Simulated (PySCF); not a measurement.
InMe2(k2-BH4), C2H10BIn.
Bonds: In1–C2, In1–C6, In1–B10. Hydrogens: H13, H14 on In1; H3, H4, H5 on C2; H7, H8, H9 on C6; H11, H12, H13, H14 on B10.

Method used: PBE0-D3(BJ)/def2-SVP geometry optimisation, gas phase, def2 core potentials past Kr in PySCF.

(1) What internal coordinates does the optimisation give?

Answers

(1) 
```csv
bond,length (pm)
"In1–C2, In1–C6",214.6
In1–B10,243.4
"In1–H13, In1–H14",201.6
C2–H3 and 5 like bonds,109.9
"B10–H11, B10–H12",121.3
"B10–H13, B10–H14",128.5
```

Bonds in one row agree within 1 pm and their mean is given. A selection of angles:
```csv
angle,degrees
C2–In1–C6,138.5
C2–In1–B10,110.7
C2–In1–H13,107.5
B10–In1–H13,31.9
H13–In1–H14,63.7
In1–C2–H3,110.5
In1–C2–H4,109.2
H3–C2–H4,109.4
H3–C2–H5,108.4
In1–B10–H11,120.2
In1–B10–H13,55.8
H11–B10–H12,119.6
H11–B10–H13,106.3
H13–B10–H14,111.7
In1–H13–B10,92.3
```

B10 (boron bonded to In and 4 H) has τ5 = (β − α)/60° = 0.00 from the two widest angles, 120.2° and 120.2° (0 for a square pyramid, 1 for a trigonal bipyramid). In1 (indium bonded to B, 2 C and 2 H) has τ5 = (β − α)/60° = 0.46 from the two widest angles, 138.5° and 110.8° (0 for a square pyramid, 1 for a trigonal bipyramid). The 4 heavy atoms lie in one plane (0.002 Å rms).

Point group: near C2v, missed by 0.10 Å at most; the miss may be what the optimiser left on a soft mode (Cs holds within 0.08 Å). No PBE0-D3(BJ)/def2-SVP frequencies stand behind this structure, so it isn't proved a minimum.

Hardware: one thread of an Arm Neoverse V2 (shared host). Cost: 47 s of wall time, 0.47 GiB resident at most. These figures are those of the optimisation.
